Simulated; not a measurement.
The numbers below are computed, except where a source is named.
Ru II, configuration [Ar] 3d10 4s1.75 4p6 4d7 5p0.25 (fractional occupations, a model configuration). Level of theory: Dirac Kohn-Sham, PBE, spin-unpolarised, spherical densities, point nucleus; open shells fill j = l - 1/2 first (a radial shooting solver on a logarithmic mesh with Libxc functionals).

Unscreened Slater integrals over Kohn-Sham orbitals (cm^-1). Large and small components are both included. Empty in this configuration: 5p3/2.

integral          value
F0(5p1/2,5p1/2)   51577
F0(5p1/2,4d5/2)   64557
G3(5p1/2,4d5/2)  7270.5
F0(5p1/2,4d3/2)   64651
G1(5p1/2,4d3/2)  9198.2
F0(5p1/2,4p3/2)   66582
G2(5p1/2,4p3/2)  2907.9
F0(5p1/2,5p3/2)   50876
G2(5p1/2,5p3/2)   27017
F0(4d5/2,4d5/2)  124090
F2(4d5/2,4d5/2)   60723
F4(4d5/2,4d5/2)   39245
F0(4d5/2,4d3/2)  124860
F2(4d5/2,4d3/2)   61122
G2(4d5/2,4d3/2)   61100
G4(4d5/2,4d3/2)   39501
F0(4d5/2,4p3/2)  143460
F2(4d5/2,4p3/2)   68664
G1(4d5/2,4p3/2)   85223
G3(4d5/2,4p3/2)   51702
F0(4d5/2,5p3/2)   62990
F2(4d5/2,5p3/2)   17571
G1(4d5/2,5p3/2)  8567.7
G3(4d5/2,5p3/2)  6630.2
F0(4d3/2,4d3/2)  125650
F2(4d3/2,4d3/2)   61539
F0(4d3/2,4p3/2)  144620
F2(4d3/2,4p3/2)   69545
G1(4d3/2,4p3/2)   86602
G3(4d3/2,4p3/2)   52560
F0(4d3/2,5p3/2)   63077
F2(4d3/2,5p3/2)   17354
G1(4d3/2,5p3/2)  8238.6
G3(4d3/2,5p3/2)  6427.0
F0(4p3/2,4p3/2)  174110
F2(4p3/2,4p3/2)   91240
F0(4p3/2,5p3/2)   64886
F2(4p3/2,5p3/2)   11915
G0(4p3/2,5p3/2)  2245.4
G2(4p3/2,5p3/2)  2816.0
F0(5p3/2,5p3/2)   50211
F2(5p3/2,5p3/2)   26728

Time and hardware: the calculation behind this took 0.18 s of wall time on one thread (processor not recorded).
